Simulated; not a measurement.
Reactions of C₂H₈B₂, SMILES `BB(C)C`.

Gas-phase electronic energies from the program, PBE0-D4/def2-TZVP geometries. CCSD(T)/CBS adds triple-zeta CCSD(T) − MP2 to the extrapolated MP2 energy (def2 sets, frozen cores). This one scheme is used for every species. Double bonds are as drawn, so ΔE can hold a change between cis and trans. DFT in def2-TZVPP. For Ge, Sc outer-core shells are correlated without core-valence functions, which leaves a few kJ/mol of doubt a bond. Scalar relativity is left out up to krypton. One conformer a species, not always the lowest.

```tsv
reaction	ωB97M-V (kJ/mol)
`BB(C)C` + `[F][Sc]([Cl])[Cl]` → `BB(C)Cl` + `[CH3][Sc]([F])[Cl]`	133
`BB(C)C` + `B1COCO1` → `BC1BOCO1` + `CBC`	-35
`BB(C)C` + `C[CH2][GeH3]` → `B[CH](C)[GeH3]` + `CBC`	-38
`BB(C)C` + NH₃ → `CB(C)N` + BH₃	-143
`BB(C)C` + `B[SiH2]CF` → `B[SiH](B)CF` + `CBC`	4
`BB(C)C` + `N=CO` → `BN=CO` + `CBC`	-123
`BB(C)C` + `C[SiH2]O` → `BO[SiH2]C` + `CBC`	-158
`BB(C)C` + `BCB(N)[SiH3]` → `BCB(C)C` + `BB(N)[SiH3]`	-6
`BB(C)C` + `CNBN` → `BNBNC` + `CBC`	-136
`BB(C)C` + `B/C=C/O` → `CB(C)O` + `B/C=C/B`	-190
```

(1) Give the CCSD(T)/CBS values in the same order. (Best estimate.)

Largest T1 diagnostic: 0.015, for `BN=CO`.

Answers

(1) The program gave: 131, -32, -36, -141, 2, -117, -155, -5, -135, -199 kJ/mol.

Wall times of runs on species here (4 to 15 atoms): PBE0-D4/def2-TZVPP single point (26 runs), 0.45 to 3.6 s each; PBE0-D4/def2-TZVP vibrational analysis (21 runs), 3.5 s to 3.3 min each. They ran on 2 to 4 threads of various AMD EPYC, Arm Neoverse and Intel Xeon processors (where recorded). Some hosts were shared with other jobs. The program was a development build.
